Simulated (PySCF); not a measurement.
Consider `C/C=C/C/C=N/C` (C6H11N). Atom numbers as in the mapped SMILES `[CH3:1]/[CH:2]=[CH:3]/[CH2:4]/[CH:5]=[N:6]/[CH3:7]`.

Level of theory: CAM-B3LYP-D3(BJ)/ma-def2-SVP single points in PySCF, grid level 2; every species was optimised with PBE0-D3(BJ)/def2-SVP. The prefix ma- adds one diffuse s and one diffuse p function on all atoms but H. Thermal corrections: GFN2-xTB frequencies, unscaled, ideal gas at 298.15 K and 1 bar, quasi-RRHO entropy. These were taken at the GFN2-xTB minima.

(1) What are the vertical and the adiabatic ionisation energy for forming the radical cation?

(2) Where does the unpaired spin of the relaxed radical cation sit?

(3) How far is −ε(HOMO) from the vertical value by ΔSCF?

Results:

(1) 9.14 eV vertical and 8.44 eV adiabatic, the latter with zero-point energy.

(2) N6 (imine nitrogen) 0.83, H (on C5) 0.11, C5 (imine carbon) -0.11 (intrinsic atomic orbital populations).

(3) −ε(HOMO) = 8.41 eV, which is 0.74 eV below the ΔSCF value.

Caveats: ma-def2-SVP is a small basis, whose errors can reach tens of kJ/mol.

Differences come from unrounded values, so a last digit can differ from that of the printed terms.

Timing: the PySCF run behind this (18 atoms in its input) needed 13 min of wall time on one thread of Intel Xeon at 2.7 GHz, with a peak memory of 0.83 GiB. The host was shared with other jobs.
